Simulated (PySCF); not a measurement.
How methods differ on the fine-structure interval of Po⁻

Po⁻ [Xe] 4f14 5d10 6s2 6p5 [6p1/2^2 6p3/2^3, M_J = 3/2] → Po⁻ [Xe] 4f14 5d10 6s2 6p5 [6p1/2^1 6p3/2^4, M_J = 1/2], as a difference of total energies. Calculation: PySCF 2.14, in x2c-TZVPall-2c with one added diffuse shell each of s, p, d, f type (12s12p10d4f, 126 functions); the two-component X2C-1e Hamiltonian. Correlated levels: [Kr] 4d10 4f14 frozen; the 24 highest virtual spinors dropped. "Screened" scales the spin-orbit matrix elements by Boettger's factors to mimic the two-electron term; Breit and QED terms are absent.

| method | fine-structure interval (cm⁻¹) |
| --- | --- |
| GHF (screened spin-orbit) | 16036 |
| GMP2 (screened spin-orbit) | 16126 |
| GHF (bare spin-orbit) | 16481 |
